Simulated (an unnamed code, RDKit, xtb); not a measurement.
Species: thionyl fluoride, sum formula SOF2, charge 0, multiplicity 1. SMILES: S(=O)(F)F

Atoms: O1, S2, F3, F4. Bonds: O1-S2, S2-F3, S2-F4.

Optimised bond lengths (Å) and angles (degrees) at several levels: GFN-FF with xtb; MMFF94 with RDKit; GFN1-xTB with xtb; SVWN5/def2-TZVP with the unnamed code; PBE/def2-TZVP with the unnamed code. For MMFF94, RDKit perceived the molecule in the charge-separated form [O-][S+](F)F, so that column describes a structure typed with an S-O single bond, not S=O.

```tsv
coordinate	GFN-FF	MMFF94	GFN1-xTB	SVWN5/def2-TZVP	PBE/def2-TZVP
O1-S2	1.513	1.658	1.427	1.427	1.440
S2-F3	1.544	1.594	1.601	1.599	1.630
O1-S2-F3	99.0	99.4	107.6	106.3	106.6
F3-S2-F4	95.3	99.4	94.9	92.9	93.4
```
